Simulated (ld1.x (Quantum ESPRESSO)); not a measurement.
## Configuration tests for Pa (TM)

protactinium, norm-conserving Troullier–Martins (Kleinman–Bylander form), made with ld1.x (Quantum ESPRESSO) 7.5 (PBEsol, fully relativistic). Core [Rn], reference 5f2 6d1 7s2 7p0. Waves: 7p (bound, empty): rc 3.80 bohr; 6d (bound): rc 4.20 bohr; 5f (bound): rc 1.85 bohr; 7s (bound): rc 3.20 bohr. Local part: the s channel. Core correction: none.

Open shells are filled in proportion to 2j + 1 (rel_dist='average').

Energies are relative to the spin-unpolarised reference configuration 5f2 6d1 7s2 7p0; without spin polarisation the order of configurations can differ from experiment.

| valence configuration | charge | ΔE all-electron (eV) | error AE − PS (meV) |
| --- | --- | --- | --- |
| 5f2 6d1 7s1 7p0 | +1 | 6.636 | -8.0 |
| 5f2 6d1 7s0 7p0 | +2 | 18.448 | +30 |
| 5f2 6d0 7s0 7p0 | +3 | 36.267 | +415 |
| 5f1 6d2 7s2 7p0 | 0 | 0.841 | -47 |
| 5f2 6d2 7s1 7p0 | 0 | 1.868 | +9.2 |
| 5f2 6d1 7s0 7p2 | 0 | 6.293 | +12 |
| 5f2 6d0 7s2 7p0 | +1 | 5.416 | +39 |

Levels in the configuration 5f2 6d0 7s0 7p0:

| level | all-electron (eV) | pseudo (eV) |
| --- | --- | --- |
| 5f j=5/2 | -24.544 | -24.853 |
| 5f j=7/2 | -23.790 | -24.063 |

ld1.x printed “convergence not achieved” for 4 of the counted tests; their residual had stalled under 1e-8, short of the target of 1e-14.

The run behind this took 5.3 s (wall time) on one thread (processor not recorded).
